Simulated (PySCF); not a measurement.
# Electron correlation in Fm⁷³⁺ (fermium, charge +73)

[Ar] 3d9, 2D determinant. Calculation: PySCF 2.14, in an even-tempered Gaussian basis (17 s from 24 bohr⁻², ratio 2.5; 13 p from 31 bohr⁻², ratio 2.5; 7 d from 31 bohr⁻², ratio 2.5; 4 f from 120 bohr⁻², ratio 2.7; 3 g from 190 bohr⁻², ratio 2.7); scalar relativity by spin-free X2C-1e. Frozen: [Ne]; 17 electrons correlated; the 24 highest virtual orbitals of each spin left out.

```
  level  correlation energy (mhartree)
   CCSD                        -744.36
    (T)                          -0.25
CCSD(T)                        -744.61
```

Diagnostics: T1 = 6.0e-05, D1 = 0.0001, largest double amplitude 0.003.

Is a single reference adequate?

Yes, within this model without spin-orbit coupling: T1 lies below 0.03 and no double amplitude reaches 0.07.

At this charge the one-electron X2C treatment keeps the bare 1/r₁₂, with no two-electron picture change or Breit term. The effect here is smaller than on the frozen 1s shell; and a scalar Hamiltonian misses the large spin-orbit splitting of the p shells, which matters for ns² → np² pairs.

Cost: the PySCF run behind this took 4.9 min (wall time) on one thread of Arm Neoverse V2. The host was shared with other jobs, which can slow a run. Work shared with other runs, such as the integrals, isn't counted.
